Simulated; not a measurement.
Consider the silylene formation by 1,1-elimination: `C=CC[SiH](OC)OC` → `CO[Si]OC` + `C=CC`.

Gas-phase electronic energies from the program, PBE0-D4/def2-TZVP geometries. CBS: MP2 limit from def2 TZ/QZ plus the TZ coupled-cluster correction, frozen cores. Functionals use def2-TZVPP. HSE06 is defined as in plane-wave codes. One conformer a species, not always the lowest.

CCSD(T)/CBS gives +1.53 eV.

Question: Another level gave +1.42 eV. Which?
A. CAM-B3LYP-D4/def2-TZVPP
B. HSE06-D4/def2-TZVPP
C. BHLYP/def2-TZVPP
D. r2SCAN-D4/def2-TZVPP

Answer: C. BHLYP 1.42, r2SCAN-D4 1.62, CAM-B3LYP-D4 1.48, HSE06-D4 1.56 eV.

Largest T1 diagnostic among the species: 0.014.

At CCSD(T), def2-SVP lies −0.16 eV from the extrapolated value and def2-TZVPP −0.04 eV. The D4 term adds +0.19 eV with B3LYP and +0.12 eV with PBE0; it sums over pairs of atoms, weighted by their polarisabilities, and B3LYP, whose exchange is more repulsive, gets the larger term.

B3LYP here is the variant with VWN-RPA as its local correlation; programs differ in this.

CCSD(T)/CBS has its own doubt, a few kJ/mol and more with outer-core shells, so smaller differences from it don't rank the levels.

Wall-clock times of runs on species here (9 to 20 atoms): PBE0-D4/def2-TZVPP single point (3 runs), 1.2 to 9.5 s each on 2 to 4 threads, plus one NVIDIA H100 GPU for one of the runs; PBE0-D4/def2-TZVP vibrational analysis (2 runs), 38 s to 2.4 min each on 2 to 4 threads. The processor wasn't recorded. Some GPUs were shared, and the program was a development build.
